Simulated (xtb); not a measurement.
I₄Ti, singlet, at a GFN2-xTB geometry (such geometries of metal compounds can be far from the true shape).

Input for xtb:
```
$ xtb mol.xyz --gfn 0 --gbsa methanol --json

# file mol.xyz
5

Ti    -0.00000000     0.00000000    -0.00000000
I      2.09524070    -0.59546698    -1.49603154
I      0.78783176     0.44202976     2.48327520
I     -1.17364265     2.16819622    -0.95090116
I     -1.70942982    -2.01475900    -0.03634250
```

Task: What does this run give for the partial charges in atom order, total energy, HOMO-LUMO gap?

Result: 
The partial charges in atom order is Ti1 0.93, I2 -0.23, I3 -0.23, I4 -0.23, I5 -0.23 and the total energy comes out as -15.881501 Ha. The HOMO-LUMO gap is 3.44 eV. Although methanol is requested, the run reports a solvation free energy of exactly zero, so these values shouldn't be taken to show a solvent effect.
